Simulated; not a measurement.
Reactions of C₄H₉F (`CC(C)CF`).

Isolated molecules relaxed with PBE0-D4/def2-TZVP; ΔE leaves out vibrations. CBS: MP2 limit from def2 TZ/QZ plus the TZ coupled-cluster correction, frozen cores. This one scheme is used for every species. Functionals use def2-TZVPP. def2 core potentials past Kr. For Ga, Ge, Y outer-core shells are correlated without core-valence functions, which leaves a few kJ/mol of doubt a bond. Scalar relativity is left out up to krypton. One conformer a species, not always the lowest.

| reaction | r2SCAN-D4 (kJ/mol) | ωB97X-V (kJ/mol) | ωB97M-V (kJ/mol) |
| --- | --- | --- | --- |
| `CC(C)CF` + `O[CH2][GaH2]` → `CO[CH2][GaH2]` + `CCCF` | 36 | 36 | 39 |
| `CC(C)CF` + `C[SiH](N)N` → `CN[SiH](C)N` + `CCCF` | 43 | 41 | 43 |
| `CC(C)CF` + `N[SiH3]` → `FCN[SiH3]` + `CCC` | 9 | 9 | 11 |
| `CC(C)CF` + `N=C=CO` → `COC=C=N` + `CCCF` | 45 | 42 | 45 |
| `CC(C)CF` + `[OH][Y]([OH])[OH]` → `C[O][Y]([OH])[OH]` + `CCCF` | 54 | 54 | 58 |
| `CC(C)CF` + `[OH][Ge][OH]` → `CC(C)[O][Ge][OH]` + `CF` | 40 | 43 | 46 |
| `CC(C)CF` + `C=N` → `C=NCF` + `CCC` | -6 | -1 | 1 |
| `CC(C)CF` + H–F → `CC(F)CF` + CH₄ | 14 | 17 | 19 |
| `CC(C)CF` + HCl → `CC(Cl)CF` + CH₄ | 3 | 6 | 6 |
| `CC(C)CF` + `[AlH3]` → `CC(C)[CH2][AlH2]` + H–F | -62 | -54 | -62 |

**Question.** Give the CCSD(T)/CBS values in the same order. (An estimate is asked.)

**Answer.** The program gave: 41, 46, 14, 48, 61, 43, 4, 32, 8, -73 kJ/mol.

Largest T1 diagnostic: 0.015, for `[OH][Ge][OH]`.

Wall times of runs on species here (2 to 16 atoms): PBE0-D4/def2-TZVPP single point (25 runs), 0.15 to 12 s each on 2 to 4 threads, plus one NVIDIA H100 GPU for one of the runs; PBE0-D4/def2-TZVP vibrational analysis (23 runs), 1.2 s to 8.3 min each on 2 to 4 threads. They ran on various AMD EPYC, Arm Neoverse and Intel Xeon processors (where recorded). Some hosts and some GPUs were shared, so the times are rough. The program was a development build.
